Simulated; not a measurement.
The numbers below are computed, except where a source is named.
Isoelectronic series with 16 electrons, each ion in its NIST ground configuration. Code: a radial shooting solver on a logarithmic mesh with Libxc functionals. Model: scalar-relativistic Kohn-Sham, r2SCAN, spin-polarised, spherical densities, finite nucleus; open shells are filled with parallel spins first (spin-orbit coupling, left out, can overturn this in heavy ions); meta-GGA in the generalised Kohn-Sham scheme; Fermi nuclear charge, rms radius of each element as measured or else 0.836 A^(1/3) + 0.57 fm. Total energies (hartree) and mean radii <r> (bohr):

| ion | configuration | E (hartree) | 3p down | 3p up | 3s down | 3s up |
|---|---|---|---|---|---|---|
| Gd48+ | [Ne] 3s2 3p4 | -9055.3492 | 0.2190 | 0.2187 | 0.2245 | 0.2241 |
| Tm53+ | [Ne] 3s2 3p4 | -10696.7685 | 0.1998 | 0.1995 | 0.2041 | 0.2038 |
| W58+ | [Ne] 3s2 3p4 | -12502.2428 | 0.1834 | 0.1832 | 0.1865 | 0.1863 |
| Au63+ | [Ne] 3s2 3p4 | -14482.1254 | 0.1693 | 0.1692 | 0.1712 | 0.1710 |
| Po68+ | [Ne] 3s2 3p4 | -16648.5713 | 0.1570 | 0.1569 | 0.1577 | 0.1576 |
| Ac73+ | [Ne] 3s2 3p4 | -19016.4695 | 0.1462 | 0.1461 | 0.1457 | 0.1456 |
| Pu78+ | [Ne] 3s2 3p4 | -21603.2051 | 0.1366 | 0.1365 | 0.1348 | 0.1347 |
| Es83+ | [Ne] 3s2 3p4 | -24433.1307 | 0.1280 | 0.1279 | 0.1249 | 0.1248 |
| Rf88+ | [Ne] 3s2 3p4 | -27531.7167 | 0.1202 | 0.1202 | 0.1158 | 0.1157 |
| Mt93+ | [Ne] 3s2 3p4 | -30935.5106 | 0.1132 | 0.1131 | 0.1073 | 0.1073 |

Timing: 10 timed runs behind this took 0.09 to 0.1 s of wall time each (median 0.09 s), on one thread (processor not recorded).
